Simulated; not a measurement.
PBE against CCSD(T) for [FS]−. Each level is taken at its own relaxed geometries (where no basis is named, def2-TZVPD; correlated levels with the program's default frozen cores; DFT functionals carry a dispersion term only where D3 is named; B3LYP without a tag has the VWN-RPA local term).

The structure compared is the lowest at CCSD(T) among those that both levels reach and that pass the checks made (modes over 15 cm⁻¹, clear bonding, no singlet with degenerate open orbitals and, where defined, T1 under 0.022 for singlets or 0.03 for open shells and <S²> within 0.1 of the pure value). Its geometry at PBE:

```xyz
2

F      0.0417    -0.0446    -0.8691
S     -0.0417     0.0446     0.8691
```
Charge -1, spin multiplicity 1.

```csv
quantity,B3LYP/6-31G*,HF/6-31G*,PBE,r2SCAN,r2SCANh,B3LYP (VWN5),CAM-B3LYP,CCSD(T)
mean S–F bond of the singlet (Å),1.754,1.709,1.742,1.722,1.712,1.733,1.717,?
highest mode of the singlet (cm⁻¹),643,732,612,641,658,623,653,?
```

### Question
Estimate the withheld CCSD(T) values from the levels shown.

### Answer

- mean S–F bond of the singlet (Å), CCSD(T): 1.732
- highest mode of the singlet (cm⁻¹), CCSD(T): 630

PBE − CCSD(T): mean S–F bond of the singlet (Å) +0.011; highest mode of the singlet (cm⁻¹) -18.

Singlets are restricted at CCSD(T). Singlets are unrestricted at B3LYP/6-31G*, HF/6-31G*, PBE, r2SCAN, r2SCANh, B3LYP (VWN5), CAM-B3LYP. CCSD(T) started from a stationary point reached with r2SCANh/def2-TZVPD. Multiplicity 3 is left out (unconverged or unlike at the two levels, or too high above the lowest end found). 

CCSD(T) is a level with limits of its own, so these are differences from it and not errors. Differences are taken before rounding.
Bonds are judged by distance (1.2 times the sum of covalent radii, 1.32 for bridging hydrogen, 1.5 where pieces are held stiffly; atoms across a flat four-ring of two O, N, S or halogen bridges, and doubly bridged s-block atoms, are not joined).
